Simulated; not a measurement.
The numbers below are computed, except where a source is named.
Species: Bh II. Configuration: [Rn] 5f14 6d4 7s2.

Code: a radial shooting solver on a logarithmic mesh with Libxc functionals. Model: scalar-relativistic Kohn-Sham, PBE, spin-polarised, spherical densities, point nucleus; open shells are filled with parallel spins first (spin-orbit coupling, left out, can overturn this in heavy ions).

Energy parts (Ry):
| part | energy |
|---|---|
| total | -83137.8602 |
| kinetic | 107311.7520 |
| electron-nucleus | -219140.9010 |
| Hartree | 29943.6994 |
| exchange-correlation | -1252.4105 |

Orbitals (lengths in bohr, moments of r in powers of bohr; r(max) is where P^2 peaks; r(90%) holds 90 % of the orbital's charge):
orbital  occ.  eigenvalue (Ry)    r(max)   <1/r>  r(90%)
1s up       1        -12553.89  0.005884   169.8  0.0201
1s down     1        -12553.89  0.005884   169.8  0.0201
2s up       1        -2500.052   0.03729   39.96  0.0704
2s down     1        -2500.045   0.03729   39.96  0.0704
2p up       3        -1926.779   0.03390   29.46  0.0725
2p down     3        -1926.773   0.03390   29.46  0.0725
3s up       1        -661.1451    0.1073   14.35   0.171
3s down     1        -661.1429    0.1073   14.35   0.171
3p up       3        -507.3595    0.1147   11.50   0.187
3p down     3        -507.3573    0.1147   11.50   0.187
3d up       5        -406.9204   0.09468   10.43   0.177
3d down     5        -406.9157   0.09468   10.43   0.177
4s up       1        -183.9651    0.2379   6.273   0.355
4s down     1        -183.9595    0.2379   6.273   0.355
4p up       3        -134.2174    0.2632   5.191   0.397
4p down     3        -134.2125    0.2632   5.191   0.397
4d up       5        -95.94655    0.2657   4.661   0.419
4d down     5        -95.94053    0.2657   4.661   0.419
4f up       7        -59.05443    0.2251   4.313   0.415
4f down     7        -59.04876    0.2251   4.313   0.415
5s up       1        -45.64734    0.4777   2.942   0.697
5s down     1        -45.63344    0.4777   2.942   0.697
5p up       3        -29.38392    0.5431   2.433   0.807
5p down     3        -29.37221    0.5431   2.432   0.807
5d up       5        -15.79772    0.6002   2.063   0.938
5d down     5        -15.78644    0.6003   2.063   0.938
5f up       7         -3.35975    0.6862   1.572    1.28
5f down     7         -3.32749    0.6857   1.580    1.27
6s up       1         -7.94462    0.9729   1.285    1.49
6s down     1         -7.87858    0.9705   1.293    1.48
6p up       3         -3.95136     1.191  0.9772    1.91
6p down     3         -3.81919     1.183  0.9881    1.90
6d up       4         -1.01984     1.638  0.6282    3.08
6d down     0         -0.84543     1.627  0.6198    3.22
7s up       1         -1.16033     2.332  0.4776    3.81
7s down     1         -1.01526     2.374  0.4596    3.98
7p up       0         -0.54231     3.261  0.3274    5.56
7p down     0         -0.46977     3.431  0.3042    5.96

The highest occupied level is 7s down at -13.813 eV. Summed over all electrons, <r^2> = 71.72 bohr^2, which gives a Langevin (diamagnetic) susceptibility term of -56.8 x 10^-6 cm^3/mol.

Cost: the run behind this needed 0.28 s of wall time on one thread (processor not recorded).
